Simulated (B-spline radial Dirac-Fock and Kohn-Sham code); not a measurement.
# Magnetic form factor of the 3d shell of Ds⁸⁹⁺

System: Ds⁸⁹⁺ in the configuration [Ar] 3d3 (predicted ground configuration).

Level of theory: configuration-average Dirac-Fock orbitals; a radial atomic solver. ⟨j_K⟩ is the integral of the 3d radial density with the spherical Bessel function j_K(4πsr), s = sin θ/λ.

| s (Å⁻¹) | ⟨j0⟩ | ⟨j2⟩ | ⟨j4⟩ |
| --- | --- | --- | --- |
| 0 | 1.0000 | 0.0000 | 0.0000 |
| 0.05 | 0.9998 | 0.0001 | 0.0000 |
| 0.1 | 0.9991 | 0.0004 | 0.0000 |
| 0.15 | 0.9980 | 0.0008 | 0.0000 |
| 0.2 | 0.9964 | 0.0015 | 0.0000 |
| 0.25 | 0.9943 | 0.0023 | 0.0000 |
| 0.3 | 0.9919 | 0.0033 | 0.0000 |
| 0.35 | 0.9889 | 0.0044 | 0.0000 |
| 0.4 | 0.9856 | 0.0058 | 0.0000 |
| 0.45 | 0.9818 | 0.0073 | 0.0000 |
| 0.5 | 0.9775 | 0.0089 | 0.0000 |
| 0.6 | 0.9678 | 0.0128 | 0.0001 |
| 0.7 | 0.9564 | 0.0173 | 0.0001 |
| 0.8 | 0.9435 | 0.0223 | 0.0002 |
| 0.9 | 0.9290 | 0.0279 | 0.0003 |
| 1 | 0.9131 | 0.0341 | 0.0005 |
| 1.1 | 0.8959 | 0.0407 | 0.0007 |
| 1.2 | 0.8773 | 0.0477 | 0.0010 |
| 1.4 | 0.8368 | 0.0628 | 0.0018 |
| 1.6 | 0.7924 | 0.0790 | 0.0029 |

Radial moments of the shell: ⟨r²⟩ = 0.01233, ⟨r⁴⟩ = 0.0002543, ⟨r⁶⟩ = 7.880e-06 in powers of bohr.

Values without a named source are computed, but for edge energies of neutral atoms, which are taken from tables.
